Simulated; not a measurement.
Task: The mean radii <r> (bohr) of the occupied orbitals of an atom or ion are listed with their occupations. Calculated with a radial shooting solver on a logarithmic mesh with Libxc functionals: scalar-relativistic Kohn-Sham, PBE, spin-unpolarised, spherical densities, finite nucleus; Fermi nuclear charge, rms radius of each element as measured or else 0.836 A^(1/3) + 0.57 fm.

orbital  occ.      <r>
1s          2  0.01124
2s          2  0.04712
2p          6  0.04576
3s          2   0.1222
3p          6   0.1295
3d         10   0.1187
4s          2   0.2615
4p          6   0.2876
4d         10   0.2969
4f         14   0.2850
5s          2   0.5253
5p          6   0.5998
5d         10   0.6882
6s          2    1.139
6p          6    1.441
5f         14   0.9357
7s          2    2.829

Name the element and its charge.

Result: Z = 104, rutherfordium, charge +2: Rf2+ in [Rn] 5f14 7s2. The 1s radius gives Z: for a bare nucleus <r> = (2 gamma + 1)/(2Z) with gamma = sqrt(1 - (Z/c)^2), 0.01107 bohr for Z = 104, and screening makes it slightly larger (0.01124 here). The occupations add up to 102, and the charge is Z minus that.

Timing: the calculation behind this needed 8 s on one thread (processor not recorded).
